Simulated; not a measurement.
System: fluoronium with 2 HF, H4F3 (charge +1, singlet). It need not be the lowest isomer of its formula. 
Structure (B3LYP-D3(BJ)/def2-TZVP minimum search):
```xyz
7

F      0.5322     0.6156    -0.0701
H      0.0962     0.1787    -0.9095
H      0.2627     0.2365     0.8623
F     -0.0975    -0.2629     2.0085
H      0.2364     0.0585     2.8277
F     -0.4681    -0.3914    -1.9340
H     -0.2944    -0.1256    -2.8201
```
Charge +1, spin multiplicity 1.

Basis-set convergence of Hartree-Fock and MP2 correlation energies (hartree) with the program. Correlated levels leave the core frozen unless marked. No spin-orbit coupling. No relativistic terms.

```csv
basis,functions,E(HF),"E(corr, MP2)"
cc-pVDZ,-,-300.34117,-0.62808
cc-pVTZ,146,…,…
```

### Question
Some entries are withheld; supply them.

### Answer

- cc-pVTZ, E(HF): -300.45129
- cc-pVTZ, E(corr, MP2): -0.83070
